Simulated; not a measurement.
`CC/C=C(/C)CC` + `F[SiH2][SiH3]` → `CC[SiH2][SiH2]F` + `C/C=C/CC`  (formal exchange of groups at a C–C bond)

Calculated with an electronic-structure code (gas phase, PBE0-D4/def2-TZVP geometries, no zero-point term in ΔE). CBS: MP2 limit from def2 TZ/QZ plus the TZ coupled-cluster correction, frozen cores. Double bonds are as drawn, so ΔE can hold a change between cis and trans. Functionals use def2-TZVPP. B3LYP here is the variant with VWN-RPA as its local correlation; programs differ in this. Each species was taken in one conformer, which may not be the lowest.

| level | ΔE (kJ/mol) | difference from CCSD(T)/CBS |
| --- | --- | --- |
| PBE-D4 | -24.8 | -2.3 |
| r2SCAN-D4 | -25.4 | -2.9 |
| PBE0-D4 | -24.4 | -1.9 |
| B3LYP-D4 | -24.3 | -1.8 |
| ωB97X-V | -22.6 | -0.1 |
| ωB97M-V | -24.8 | -2.3 |
| B2PLYP | -26.2 | -3.7 |
| PBE | -28.8 | -6.3 |
| r2SCAN | -27.0 | -4.5 |
| PBE0 | -27.9 | -5.4 |
| B3LYP | -30.0 | -7.5 |
| HF/def2-TZVPP | -29.0 | -6.5 |
| MP2/def2-TZVPP | -19.3 | 3.2 |
| SCS-MP2/def2-TZVPP | -20.5 | 2.0 |
| CCSD/def2-TZVPP | -22.0 | 0.5 |
| CCSD(T)/def2-TZVPP | -20.5 | 2.0 |
| HF/def2-QZVPP | -28.9 | -6.4 |
| MP2/def2-QZVPP | -20.5 | 2.0 |
| SCS-MP2/def2-QZVPP | -21.8 | 0.7 |
| HF/CBS(def2) | -28.9 | -6.4 |
| MP2/CBS(def2) | -21.4 | 1.1 |
| CCSD/CBS(def2) | -24.0 | -1.5 |
| CCSD(T)/CBS | -22.5 | 0 |

Largest T1 diagnostic among the species: 0.012.

In def2-TZVPP, CCSD(T) changes the Hartree–Fock value by +8.5 kJ/mol (the triples alone add +1.5 kJ/mol) and MP2 changes it by +9.6 kJ/mol. The D4 term adds +5.7 kJ/mol with B3LYP and +3.5 kJ/mol with PBE0; it sums over pairs of atoms, weighted by their polarisabilities, and B3LYP, whose exchange is more repulsive, gets the larger term.

CCSD(T)/CBS has its own doubt, a few kJ/mol and more with outer-core shells, so smaller differences from it don't rank the levels.

Wall times of runs on species here (8 to 21 atoms): PBE-D4/def2-TZVPP single point (4 runs), 1.4 to 8 s each on 2 to 4 threads, plus one NVIDIA H100 GPU for one of the runs; CCSD(T)/def2-TZVPP single point (4 runs), 13 s to 15 min each on 2 to 4 threads, plus one NVIDIA H100 GPU for one of the runs. They ran on various AMD EPYC, Arm Neoverse and Intel Xeon processors (where recorded). Some hosts and some GPUs were shared, so the times are rough. The program was a development build.
